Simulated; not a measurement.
`[SnH3][CH2][SnH3]` + `O=CO` → `O=C[O][SnH3]` + `[CH3][SnH3]`  (ligand exchange at the Sn–C bond)

Isolated molecules relaxed with PBE0-D4/def2-TZVP; ΔE leaves out vibrations. CCSD(T)/CBS adds triple-zeta CCSD(T) − MP2 to the extrapolated MP2 energy (def2 sets, frozen cores). This one scheme is used for every species. DFT in def2-TZVPP. def2 core potentials past Kr. For Sn outer-core shells are correlated without core-valence functions, which leaves a few kJ/mol of doubt a bond. One conformer a species, not always the lowest.

| species | r2SCAN energy (Eh) |
| --- | --- |
| `[SnH3][CH2][SnH3]` | -471.60963 |
| `O=CO` | -189.75232 |
| `O=C[O][SnH3]` | -405.33375 |
| `[CH3][SnH3]` | -256.05406 |

**Question.** Work out ΔE.

**Answer.** ΔE = (-405.33375) + (-256.05406) − (-471.60963) − (-189.75232) = -0.02586 Eh = -0.70 eV. CCSD(T)/CBS gives -0.62 eV.

Largest T1 diagnostic among the species: 0.017.

From BLYP to BHLYP (50 % exact exchange), in def2-TZVPP and without D4, ΔE moves by +0.03 eV. In def2-TZVPP, CCSD(T) changes the Hartree–Fock value by +0.12 eV (the triples alone add −0.00 eV) and MP2 changes it by +0.16 eV.

Wall times of runs on species here (5 to 11 atoms): PBE0-D4/def2-TZVPP single point (4 runs), 0.95 to 9.5 s each; PBE0-D4/def2-TZVP vibrational analysis (4 runs), 30 s to 6.9 min each. They ran on 2 to 4 threads of various AMD EPYC, Arm Neoverse and Intel Xeon processors (where recorded). Some hosts were shared, so the times are rough. The program was a development build.
